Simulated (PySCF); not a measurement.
Isomers of C7H17NSi.

All values: PBE0/pcSseg-1 (PySCF) at GFN2-xTB geometries, gas phase, one conformer each.

(1) Rank by the lowest Hirshfeld charge on any atom, lowest value first.
A. `[CH2:1]=[CH:2][SiH2:3][C@@H:4]([CH3:5])[C@@H:6]([CH3:7])[CH2:8][NH2:9]` with C1–C2–Si3–C4 123°, C2–Si3–C4–C5 179°, Si3–C4–C6–C7 -48°, C4–C6–C8–N9 57°, C6–C8–N9–H 64° and -178°
B. `[CH3:1][CH2:2][C@H:3]1[CH2:4][Si@@H:5]([N:6]([CH3:7])[CH3:8])[CH2:9]1` with C1–C2–C3–C4 177°, C4–Si5–N6–C7 150°, C2–C3–C4–Si5 139°, C3–C4–Si5–N6 -125°, C4–Si5–C9–C3 13°, C2–C3–C9–Si5 -138°
C. `[CH2:1]=[CH:2][CH2:3][C@@:4]([CH3:5])([NH:6][CH3:7])[SiH2:8][CH3:9]` with C1–C2–C3–C4 125°, C2–C3–C4–C5 73°, C3–C4–N6–C7 -56°, C3–C4–Si8–C9 -56°
D. `[CH3:1][C:2]([CH3:3])([CH3:4])[C@H:5]1[CH2:6][NH:7][SiH2:8][CH2:9]1` with C2–C5–C6–N7 172°, C5–C6–N7–Si8 -32°, C6–N7–Si8–C9 10°, N7–Si8–C9–C5 15°

(2) Rank by dipole moment, lowest first.
A. `[CH3:1][N:2]([CH3:3])[SiH2:4][CH:5]1[CH2:6][CH2:7][CH2:8][CH2:9]1` with C1–N2–Si4–C5 42°, N2–Si4–C5–C6 58°, Si4–C5–C6–C7 162°, C5–C6–C7–C8 -22°, C6–C7–C8–C9 -4°, C7–C8–C9–C5 29°
B. `[CH3:1][NH:2][C@@:3]([CH3:4])([SiH2:5][CH3:6])[CH:7]1[CH2:8][CH2:9]1` with C1–N2–C3–C4 60°, N2–C3–Si5–C6 179°, N2–C3–C7–C8 166°
C. `[CH2:1]=[CH:2][CH2:3][C@@H:4]([CH3:5])[SiH2:6][N:7]([CH3:8])[CH3:9]` with C1–C2–C3–C4 -120°, C2–C3–C4–C5 63°, C3–C4–Si6–N7 -178°, C4–Si6–N7–C8 -45°
D. `[CH3:1][C:2]([CH3:3])([CH3:4])[Si@@H:5]1[CH2:6][CH2:7][CH2:8][NH:9]1` with C2–Si5–C6–C7 -104°, Si5–C6–C7–C8 -33°, C6–C7–C8–N9 45°, C7–C8–N9–Si5 -37°
E. `[CH2:1]=[CH:2][SiH2:3][C@@H:4]([CH3:5])[C@@H:6]([CH3:7])[CH2:8][NH2:9]` with C1–C2–Si3–C4 123°, C2–Si3–C4–C5 179°, Si3–C4–C6–C7 -48°, C4–C6–C8–N9 57°, C6–C8–N9–H 64° and -178°

(3) Rank by the highest Hirshfeld charge on any atom, highest value first.
A. `[CH3:1][NH:2][C@@:3]([CH3:4])([SiH2:5][CH3:6])[CH:7]1[CH2:8][CH2:9]1` with C1–N2–C3–C4 60°, N2–C3–Si5–C6 179°, N2–C3–C7–C8 166°
B. `[CH3:1]/[CH:2]=[C:3](/[CH3:4])[CH2:5][CH2:6][SiH2:7][NH:8][CH3:9]` with C2–C3–C5–C6 -89°, C3–C5–C6–Si7 175°, C5–C6–Si7–N8 67°, C6–Si7–N8–C9 178°
C. `[CH3:1][CH2:2][C@H:3]1[CH2:4][Si@@H:5]([N:6]([CH3:7])[CH3:8])[CH2:9]1` with C1–C2–C3–C4 177°, C4–Si5–N6–C7 150°, C2–C3–C4–Si5 139°, C3–C4–Si5–N6 -125°, C4–Si5–C9–C3 13°, C2–C3–C9–Si5 -138°

## Answers

(1) D (-0.251 e), A (-0.225 e), C (-0.215 e), B (-0.177 e).

(2) D (0.65 D), A (0.80 D), C (1.02 D), B (1.26 D), E (2.07 D).

(3) C (+0.386 e), B (+0.361 e), A (+0.330 e).

All values together:

```csv
SMILES,μ (D),HOMO (eV),LUMO (eV),lowest IAO charge (e),highest IAO charge (e),lowest Hirshfeld charge (e),highest Hirshfeld charge (e)
CN(C)[SiH2]C1CCCC1,0.80,-6.18,1.11,-0.505 (N),+0.875 (Si),-0.175 (N),+0.355 (Si)
CC(C)(C)[C@H]1CN[SiH2]C1,0.87,-6.44,0.87,-0.689 (N),+0.884 (Si),-0.251 (N),+0.365 (Si)
CN[SiH2][C@@H]1CCC[C@H]1C,1.03,-6.54,0.89,-0.674 (N),+0.880 (Si),-0.247 (N),+0.355 (Si)
C=CC[C@@H](C)[SiH2]N(C)C,1.02,-6.26,0.46,-0.504 (N),+0.872 (Si),-0.173 (N),+0.357 (Si)
CCC[SiH2]N1CCCC1,0.86,-6.31,0.99,-0.541 (C),+0.876 (Si),-0.182 (N),+0.357 (Si)
C/C=C(/C)CC[SiH2]NC,0.97,-6.57,0.74,-0.678 (N),+0.892 (Si),-0.248 (N),+0.361 (Si)
CC[C@H]1C[Si@@H](N(C)C)C1,0.92,-6.27,1.05,-0.562 (C),+1.001 (Si),-0.177 (N),+0.386 (Si)
C=CC[C@@](C)(NC)[SiH2]C,1.06,-6.26,0.28,-0.712 (C),+0.745 (Si),-0.215 (C),+0.322 (Si)
CN[C@@](C)([SiH2]C)C1CC1,1.26,-6.15,1.21,-0.717 (C),+0.755 (Si),-0.214 (C),+0.330 (Si)
CC(C)(C)[Si@@H]1CCCN1,0.65,-6.47,1.16,-0.685 (N),+0.991 (Si),-0.243 (N),+0.383 (Si)
C=C(C)[C@@](C)(NC)[SiH2]C,0.67,-6.28,0.32,-0.713 (C),+0.760 (Si),-0.214 (C),+0.332 (Si)
C=C[SiH2][C@@H](C)[C@@H](C)CN,2.07,-6.74,-0.16,-0.577 (N),+0.728 (Si),-0.225 (N),+0.330 (Si)
```

Conformers: `[CH3:1][N:2]([CH3:3])[SiH2:4][CH:5]1[CH2:6][CH2:7][CH2:8][CH2:9]1` with C1–N2–Si4–C5 42°, N2–Si4–C5–C6 58°, Si4–C5–C6–C7 162°, C5–C6–C7–C8 -22°, C6–C7–C8–C9 -4°, C7–C8–C9–C5 29°; `[CH3:1][C:2]([CH3:3])([CH3:4])[C@H:5]1[CH2:6][NH:7][SiH2:8][CH2:9]1` with C2–C5–C6–N7 172°, C5–C6–N7–Si8 -32°, C6–N7–Si8–C9 10°, N7–Si8–C9–C5 15°; `[CH3:1][NH:2][SiH2:3][C@@H:4]1[CH2:5][CH2:6][CH2:7][C@H:8]1[CH3:9]` with C1–N2–Si3–C4 180°, N2–Si3–C4–C5 -153°, Si3–C4–C5–C6 -164°, C4–C5–C6–C7 22°, C5–C6–C7–C8 4°, C6–C7–C8–C9 -153°; `[CH2:1]=[CH:2][CH2:3][C@@H:4]([CH3:5])[SiH2:6][N:7]([CH3:8])[CH3:9]` with C1–C2–C3–C4 -120°, C2–C3–C4–C5 63°, C3–C4–Si6–N7 -178°, C4–Si6–N7–C8 -45°; `[CH3:1][CH2:2][CH2:3][SiH2:4][N:5]1[CH2:6][CH2:7][CH2:8][CH2:9]1` with C1–C2–C3–Si4 180°, C2–C3–Si4–N5 169°, C3–Si4–N5–C6 -176°, Si4–N5–C6–C7 -103°, N5–C6–C7–C8 -22°, C6–C7–C8–C9 -3°, C7–C8–C9–N5 28°; `[CH3:1]/[CH:2]=[C:3](/[CH3:4])[CH2:5][CH2:6][SiH2:7][NH:8][CH3:9]` with C2–C3–C5–C6 -89°, C3–C5–C6–Si7 175°, C5–C6–Si7–N8 67°, C6–Si7–N8–C9 178°; `[CH3:1][CH2:2][C@H:3]1[CH2:4][Si@@H:5]([N:6]([CH3:7])[CH3:8])[CH2:9]1` with C1–C2–C3–C4 177°, C4–Si5–N6–C7 150°, C2–C3–C4–Si5 139°, C3–C4–Si5–N6 -125°, C4–Si5–C9–C3 13°, C2–C3–C9–Si5 -138°; `[CH2:1]=[CH:2][CH2:3][C@@:4]([CH3:5])([NH:6][CH3:7])[SiH2:8][CH3:9]` with C1–C2–C3–C4 125°, C2–C3–C4–C5 73°, C3–C4–N6–C7 -56°, C3–C4–Si8–C9 -56°; `[CH3:1][NH:2][C@@:3]([CH3:4])([SiH2:5][CH3:6])[CH:7]1[CH2:8][CH2:9]1` with C1–N2–C3–C4 60°, N2–C3–Si5–C6 179°, N2–C3–C7–C8 166°; `[CH3:1][C:2]([CH3:3])([CH3:4])[Si@@H:5]1[CH2:6][CH2:7][CH2:8][NH:9]1` with C2–Si5–C6–C7 -104°, Si5–C6–C7–C8 -33°, C6–C7–C8–N9 45°, C7–C8–N9–Si5 -37°; `[CH2:1]=[C:2]([CH3:3])[C@@:4]([CH3:5])([NH:6][CH3:7])[SiH2:8][CH3:9]` with C1–C2–C4–C5 -145°, C2–C4–N6–C7 -69°, C2–C4–Si8–C9 180°; `[CH2:1]=[CH:2][SiH2:3][C@@H:4]([CH3:5])[C@@H:6]([CH3:7])[CH2:8][NH2:9]` with C1–C2–Si3–C4 123°, C2–Si3–C4–C5 179°, Si3–C4–C6–C7 -48°, C4–C6–C8–N9 57°, C6–C8–N9–H 64° and -178°.

Timing: 12 timed runs behind this (PBE0/pcSseg-1 NMR shielding; inputs of 26 atoms) needed 52 s to 2.3 min of wall time each (median 1.8 min), on one thread of various Arm Neoverse processors. The hosts were shared with other jobs, which can slow a run.
